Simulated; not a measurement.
Consider the substitution at a C–N bond: CH₃NH₂ + `BC(O)O` → `BC(O)OC` + NH₃.

Computed with an electronic-structure code on PBE0-D4/def2-TZVP structures; ΔE is electronic, products minus reactants. CCSD(T)/CBS adds triple-zeta CCSD(T) − MP2 to the extrapolated MP2 energy (def2 sets, frozen cores). This one scheme is used for every species. Functionals use def2-TZVPP. B3LYP here is the variant with VWN-RPA as its local correlation; programs differ in this. One conformer a species, not always the lowest. Close contacts that the SMILES don't draw, and that count in the energies: O···B 1.66 Å in `BC(O)O`; O···B 1.65 Å in `BC(O)OC`.

CH₃NH₂:

Cartesian coordinates in Å:
```
C -0.098 0.508 -0.235
N 0.284 -0.859 0.075
H -0.596 1.054 0.580
H -0.770 0.510 -1.096
H 0.789 1.076 -0.523
H -0.526 -1.406 0.334
H 0.917 -0.882 0.865
```

`BC(O)O`:

Z-matrix (Å, degrees):
```
B
O 1 1.660
C 1 1.545 2 58.4
H 1 1.198 2 110.9 3 -111.3
H 1 1.193 2 109.5 3 112.4
H 2 0.964 1 109.3 3 100.8
O 3 1.348 1 121.9 2 99.2
H 3 1.091 1 122.3 2 -93.8
H 7 0.963 3 110.7 1 -158.6
```

`BC(O)OC`:

```xyz
12

B     0.327    1.136   -1.465
C     0.390    0.409   -0.102
O     0.003   -0.480   -1.349
O    -0.615    0.441    0.780
C    -0.697   -0.677    1.646
H    -0.668    1.725   -1.758
H     1.354    1.326   -2.054
H     1.313   -0.022    0.298
H     0.776   -0.983   -1.627
H    -1.452   -0.447    2.395
H    -0.995   -1.572    1.093
H     0.264   -0.856    2.141
```

NH₃:

Cartesian coordinates in Å:
```
N -0.026 -0.222 0.172
H -0.887 0.308 0.109
H 0.694 0.417 0.488
H 0.219 -0.503 -0.769
```

```json
{"level": "PBE-D4", "ΔE (kJ/mol)": "-4.3"}
{"level": "B3LYP-D4", "ΔE (kJ/mol)": "-6.7"}
{"level": "r2SCAN0-D4", "ΔE (kJ/mol)": "-4.2"}
{"level": "ωB97X-V", "ΔE (kJ/mol)": "-4.9"}
{"level": "revPBE", "ΔE (kJ/mol)": "-0.4"}
{"level": "CCSD/def2-SVP", "ΔE (kJ/mol)": "-0.7"}
{"level": "HF/def2-TZVPP", "ΔE (kJ/mol)": "-1.9"}
{"level": "MP2/def2-QZVPP", "ΔE (kJ/mol)": "-4.7"}
```

Q: What does CCSD(T)/CBS give? (Best estimate.)

A: Computed: -5.2 kJ/mol. The listed levels differ from it by 0.9, -1.5, 1.0, 0.3, 4.8, 4.5, 3.3, 0.5 kJ/mol.

Largest T1 diagnostic among the species: 0.013.

In def2-TZVPP, CCSD(T) changes the Hartree–Fock value by −4.4 kJ/mol (the triples alone add −1.8 kJ/mol) and MP2 changes it by −3.4 kJ/mol. The D4 term adds −3.5 kJ/mol with B3LYP and −2.1 kJ/mol with PBE0; it sums over pairs of atoms, weighted by their polarisabilities, and B3LYP, whose exchange is more repulsive, gets the larger term.

CCSD(T)/CBS has its own doubt, a few kJ/mol and more with outer-core shells, so smaller differences from it don't rank the levels.

Wall-clock times of runs on species here (4 to 12 atoms): PBE-D4/def2-TZVPP single point (4 runs), 1.1 to 2.6 s each on 2 to 4 threads; PBE0-D4/def2-TZVPP single point (4 runs), 0.46 to 2.7 s each on 2 to 4 threads; r2SCAN0-D4/def2-TZVPP single point (4 runs), 0.86 to 4.8 s each on 2 to 4 threads; CCSD(T)/def2-QZVPP single point, 10 s on 2 threads; MP2/def2-QZVPP single point (3 runs), 4.9 to 25 s each on 2 to 4 threads; PBE0-D4/def2-TZVP vibrational analysis (4 runs), 7.5 s to 2.4 min each on 2 to 4 threads. They ran on AMD EPYC 7R13 or Arm Neoverse V1 (where recorded). Some hosts were shared, and the program was a development build.
